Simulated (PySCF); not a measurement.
# Substituent effects on chemical shifts

Parent skeleton `[SiH3:1][SiH3:2]`; one hydrogen on atom 1 is replaced by X. Hydrogens on one atom are averaged.

Theoretical values (PySCF): shielding tensors at PBE0/pcSseg-1 (GIAO), structure optimised with PBE0-D3(BJ)/def2-SVP. One computed conformer, relativity neglected, equivalent nuclei averaged, no solvent model.

Chemical shifts δ = σref − σ; ²⁹Si (σ = 351.99 ppm) and ¹H (σ = 31.27 ppm) vs TMS, all at this level.

Parent (X = H): Si1 -107.7, Si2 -107.7, H(Si1) 3.57, H(Si2) 3.57 ppm. Effects are Δδ = δ(X) − δ(H), positive for deshielding.

Task: Give Δδ (ppm) for X = NH2, CH2OCH3, COCH3, OCH3, nPr, propynyl, N-pyrrolidinyl.

Result: 
```
             X               SMILES    Si1   Si2  H(Si1)  H(Si2)
           NH2        N[SiH2][SiH3]  +58.3  +0.1   +1.39   -0.10
       CH2OCH3      COC[SiH2][SiH3]  +40.7  +0.9   +0.36   -0.09
         COCH3   CC(=O)[SiH2][SiH3]  +17.8  +2.9   +0.54   +0.00
          OCH3       CO[SiH2][SiH3]  +92.5  -0.1   +1.54   -0.11
           nPr      CCC[SiH2][SiH3]  +40.7  -1.9   +0.37   -0.08
      propynyl     CC#C[SiH2][SiH3]   +9.9  +3.7   +0.69   -0.03
N-pyrrolidinyl  [SiH3][SiH2]N1CCCC1  +56.9  -0.9   +1.32   -0.04
```

Task: Which position responds most, and to which substituents?

Result: Si1: from +9.9 ppm with propynyl to +92.5 ppm with OCH3.

Time and hardware: 8 timed runs behind this (PBE0/pcSseg-1 NMR shielding; inputs of 8 to 20 atoms) took 5 to 35 s of wall time each (median 14 s), on one thread of various Arm Neoverse and Intel Xeon processors (where recorded). Some hosts were shared, so the times are rough.
